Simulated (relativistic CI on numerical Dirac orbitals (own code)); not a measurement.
## Electric-dipole transitions in Md76+

These numbers are calculated, not measured: Dirac-Coulomb-Breit CI, separate exchange-only KLI orbitals for each configuration, model QED, unscaled Slater integrals (own radial code, finite nucleus).

Configurations in the expansion (outside the closed core [Ne]): 3s2 3p6 3d7, 3s2 3p5 3d8, 3s2 3p4 3d9, 3s 3p6 3d8, 3p6 3d9, 3s 3p5 3d9, 3s2 3p6 3d6 4s, 3s2 3p6 3d6 4p, 3s2 3p4 3d8 4s, 3s2 3p6 3d6 4d, 3s2 3p5 3d7 4s, 3s2 3p6 3d6 4f, 3s2 3p4 3d8 4p, 3s2 3p4 3d8 4d, 3s2 3p5 3d7 4p, 3s2 3p6 3d5 4s2, 3s 3p5 3d8 4s, 3s2 3p6 3d5 4s 4p, 3s2 3p5 3d7 4d, 3s 3p5 3d8 4p, 3s2 3p5 3d7 4f, 3s2 3p6 3d5 4s 4d, 3s2 3p6 3d6 5s, 3s 3p6 3d7 4s, 3s2 3p5 3d6 4s2, 3s 3p5 3d8 4d, 3s2 3p6 3d6 5p, 3p6 3d8 4s, 3s2 3p6 3d6 5d, 3s 3p6 3d7 4p, 3s2 3p6 3d6 5f, 3p6 3d8 4p, 3s 3p6 3d6 4s2, 3s2 3p5 3d7 5s. Levels of other configurations are missing.

```csv
λ vac (Å),Lower,Upper,A (s⁻¹),gf,Branching (%)
2.8399,3s2 3p6 3d7 4F_9/2 [1],3s2 3p5 3d7 4s 4F°_9/2 [251],4.26e+13,5.15e-01,82.5
2.8724,3s2 3p6 3d7 4F_9/2 [1],3s2 3p5 3d7 4s 2G°_9/2 [238],7.14e+13,8.84e-01,97.8
2.8742,3s2 3p6 3d7 2H_11/2 [7],3s2 3p5 3d7 4s 2I°_13/2 [378],1.06e+14,1.84e+00,99.5
2.8763,3s2 3p6 3d7 4F_9/2 [1],3s2 3p5 3d7 4s 4G°_11/2 [234],3.87e+13,5.76e-01,93.9
2.8771,3s2 3p6 3d7 2D_5/2 [3],3s2 3p5 3d7 4s 2F°_7/2 [246],1.01e+14,1.00e+00,95.8
2.8782,3s2 3p6 3d7 4F_7/2 [4],3s2 3p5 3d7 4s 4G°_9/2 [362],7.17e+13,8.90e-01,86.0
2.8796,3s2 3p6 3d7 4F_9/2 [5],3s2 3p5 3d7 4s 4G°_11/2 [365],9.30e+13,1.39e+00,92.1
2.8821,3s2 3p6 3d7 4F_9/2 [1],3s2 3p5 3d7 4s 4G°_11/2 [233],9.45e+13,1.41e+00,99.6
2.9205,3s2 3p6 3d7 4F_9/2 [1],3s2 3p6 3d6 4p 2F°_7/2 [207],4.98e+13,5.09e-01,66.3
2.9238,3s2 3p6 3d7 4F_9/2 [1],3s2 3p6 3d6 4p 4F°_9/2 [204],4.75e+13,6.08e-01,87.7
2.9274,3s2 3p6 3d7 2H_11/2 [7],3s2 3p6 3d6 4p 2H°_11/2 [316],6.99e+13,1.08e+00,86.6
3.1194,3s2 3p6 3d7 4F_9/2 [1],3s2 3p6 3d6 4p 2H°_11/2 [161],4.87e+13,8.52e-01,99.7
3.1206,3s2 3p6 3d7 4F_9/2 [1],3s2 3p6 3d6 4p 4F°_9/2 [160],4.15e+13,6.06e-01,99.7
3.1259,3s2 3p6 3d7 2H_11/2 [7],3s2 3p6 3d6 4p 2H°_11/2 [222],5.27e+13,9.27e-01,69.1
5.7918,3s2 3p6 3d7 2H_9/2 [15],3s2 3p5 3d8 2F°_7/2 [71],4.92e+13,1.98e+00,55.4
5.8347,3s2 3p6 3d7 4F_9/2 [5],3s2 3p5 3d8 2G°_9/2 [61],2.19e+13,1.12e+00,27.5
5.8493,3s2 3p6 3d7 4F_7/2 [4],3s2 3p5 3d8 4D°_7/2 [60],2.05e+13,8.43e-01,27.9
5.8596,3s2 3p5 3d8 2H°_11/2 [34],3s2 3p4 3d9 2G_9/2 [90],7.05e+13,3.63e+00,71.1
5.8668,3s2 3p6 3d7 2H_11/2 [7],3s2 3p5 3d8 2G°_9/2 [61],5.05e+13,2.60e+00,63.5
5.8709,3s2 3p6 3d7 4F_9/2 [5],3s2 3p5 3d8 4D°_7/2 [60],2.05e+13,8.48e-01,27.9
5.8722,3s2 3p6 3d7 2F_7/2 [10],3s2 3p5 3d8 2F°_5/2 [63],4.09e+13,1.27e+00,52.4
5.9044,3s2 3p6 3d7 4P_5/2 [8],3s2 3p5 3d8 4D°_7/2 [60],2.49e+13,1.04e+00,33.9
5.9159,3s2 3p6 3d7 2H_9/2 [15],3s2 3p5 3d8 2H°_9/2 [69],2.93e+13,1.54e+00,82.4
6.2871,3s2 3p5 3d8 4G°_11/2 [19],3s 3p6 3d8 4F_9/2 [73],5.12e+13,3.03e+00,62.4
13.939,3s2 3p6 3d7 4F_9/2 [1],3s2 3p5 3d8 2F°_7/2 [24],7.70e+12,1.79e+00,89.6
14.101,3s2 3p6 3d7 4F_9/2 [5],3s2 3p5 3d8 2G°_7/2 [38],6.20e+12,1.48e+00,81.4
14.174,3s2 3p6 3d7 2D_5/2 [3],3s2 3p5 3d8 2P°_3/2 [27],5.71e+12,6.87e-01,71.0
14.214,3s2 3p6 3d7 2H_11/2 [7],3s2 3p5 3d8 2G°_9/2 [40],6.16e+12,1.86e+00,84.1
14.411,3s2 3p6 3d7 2D_5/2 [3],3s2 3p5 3d8 2D°_5/2 [26],3.93e+12,7.34e-01,83.7
14.600,3s2 3p6 3d7 4F_9/2 [1],3s2 3p5 3d8 4F°_9/2 [22],3.87e+12,1.24e+00,97.3
```

Terms are leading LS components. Brackets give the number of a level in order of energy, since labels repeat. The list gives strong lines, with weight on those to low levels, without lines whose two gauges differ by over a factor of 2.5, among the lowest 400 of 9870 levels, so that lines to higher ones, which can be the strongest, are missing. Levels whose partners in the same complex of configurations lie outside the list can be far off, and so can their lines. Rates are taken at the computed energies, electric ones in the length gauge.

At this charge energies of transitions that change n are usually good to better than 1 %, and those within a shell (Δn = 0) to a few per cent.

LS names give the leading component of a level, which can be under half, so a name can repeat, a term be missing and a line seem to break the LS rules.

The calculation behind this took 14 s on one thread (processor not recorded).
